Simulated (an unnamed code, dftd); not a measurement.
System: C₄H₆, charge 0, singlet. C4H6 (buta-1,2-diene, SMILES C=C=CC).
B3LYP-D3(BJ)/def2-TZVP minimum from the unnamed code:
```xyz
10

C      1.9066     0.3489    -0.1390
C      0.6909    -0.1159    -0.1289
C     -0.5275    -0.5733    -0.1159
C     -1.7383     0.2169     0.3000
H      2.5512     0.2669     0.7294
H      2.3203     0.8326    -1.0172
H     -0.6922    -1.6021    -0.4273
H     -2.4617     0.2753    -0.5175
H     -2.2422    -0.2626     1.1433
H     -1.4658     1.2301     0.5921
```
Charge 0, spin multiplicity 1.

Property: enthalpy of formation at 298 K (by atomisation, with harmonic B3LYP-D3(BJ) thermal terms and the atoms' measured values of the G2/97 table; no spin-orbit terms), in kJ/mol. Open shells are spin-unrestricted; no spin-orbit coupling. Cores are frozen in correlated methods. Rows without X2C or -DK are non-relativistic. CBS(X,Y): correlation extrapolated as X^-3, Hartree-Fock from the larger set. A bracket is a step between two methods taken in the basis named. The functionals are non-relativistic, so their misses hold any scalar relativity. Double hybrids freeze cores in their MP2 part. 'core' is core correlation in cc-pwCVTZ, 'X2C' scalar relativity in cc-pVTZ-DK, both at CCSD(T). For partners of very few electrons the exact lower level stands in for a higher one.

| level | program | enthalpy of formation at 298 K (kJ/mol) | difference against the last row |
|---|---|---|---|
| HF/cc-pVQZ | unnamed code | 1212.9 | 1055.5 |
| PBE/def2-TZVPD | unnamed code | 63.2 | -94.2 |
| B3LYP-D4/def2-TZVPD | unnamed code + dftd4 | 150.8 | -6.6 |
| B3LYP/def2-TZVPD | unnamed code | 173.5 | 16.1 |
| PBE0/def2-TZVPD | unnamed code | 135.5 | -21.9 |
| r2SCANh/def2-TZVPD | unnamed code | 175.8 | 18.4 |
| wB97X-V/def2-TZVPD | unnamed code | 174.3 | 16.9 |
| B2PLYP-D3(BJ)/def2-TZVPD | unnamed code + dftd3 | 192.3 | 34.9 |
| B2PLYP/def2-TZVPD | unnamed code | 204.2 | 46.8 |
| CCSD(T)/cc-pVDZ | unnamed code | 467.4 | 310.0 |
| CCSD(T)/CBS(cc-pVTZ,cc-pVQZ) + core + X2C | unnamed code | 160.3 | 2.9 |
| CCSDT(Q)/cc-pVDZ | unnamed code | 464.6 | 307.2 |
| CCSD(T)/CBS(cc-pVTZ,cc-pVQZ) + [CCSDT(Q) - CCSD(T)]/cc-pVDZ + core + X2C | unnamed code | 157.4 | 0.0 |
